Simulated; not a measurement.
Coulomb parameter of the 5d shell of the rhenium ion Re2+ in the model configuration [Xe] 4f14 5d4 6s1, as a second difference U = [E(n + 0.25) + E(n - 0.25) - 2 E(n)] / (0.25)^2 with all orbitals relaxed. "Bare": the charge of the atom changes with n. "Screened": the 6s shell takes up the change at fixed total charge, which measures U(5d,5d) + U(6s,6s) - 2 U(5d,6s). Calculated with a radial shooting solver on a logarithmic mesh with Libxc functionals: scalar-relativistic Kohn-Sham, PBE, spin-unpolarised, spherical densities, finite nucleus; Fermi nuclear charge, rms radius 5.3698 fm. Estimate both.

Answer. U(bare) = 11.360 eV, U(screened by 6s) = 0.998 eV, against the Slater integral F0(5d,5d) = 14.240 eV with frozen orbitals.

Run times: 5 timed runs behind this needed 0.17 s of wall time each, on one thread (processor not recorded).
